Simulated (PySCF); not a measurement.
Al2(mu-NH2)2(F)4 (Al2F4H4N2), SMILES [NH2][Al]([F])[F].[NH2][Al]([F])[F] (of the two monomers; the molecule is their bridged dimer), neutral, multiplicity 1.

Geometry: B3LYP-D3(BJ)/def2-SVP. The isomer is the one that the SMILES or the coordinates give; other isomers of the formula were not compared. Other conformers were not sampled.

The numbers are results of IEF-PCM-PBE0/def2-SVP (PySCF 2.14.0), not measurements.

The values are the electrostatic part of the solvation free energy, E(continuum) − E(gas) at the gas-phase geometry, in a cavity of scaled van der Waals radii (PySCF's table); cavitation and dispersion terms are not included. A continuum can't describe solvent molecules that bind to the metal. In vacuum the orbital gap is 9.70 eV. The dipole moment in vacuum is 0.00 D.

```tsv
solvent	ε	ΔG(elec) (kcal/mol)	dipole (D)	gap (eV)
water	78.36	-18.1	0.00	9.59
chloroform	4.71	-13.3	0.00	9.65
cyclohexanone	15.62	(withheld)	(withheld)	(withheld)
```

### Question
What belongs in the gaps? (An estimate is asked for; the answer gives what the named calculation found.)

### Answer

- cyclohexanone, ΔG(elec) (kcal/mol): -16.8
- cyclohexanone, dipole (D): 0.00
- cyclohexanone, gap (eV): 9.61
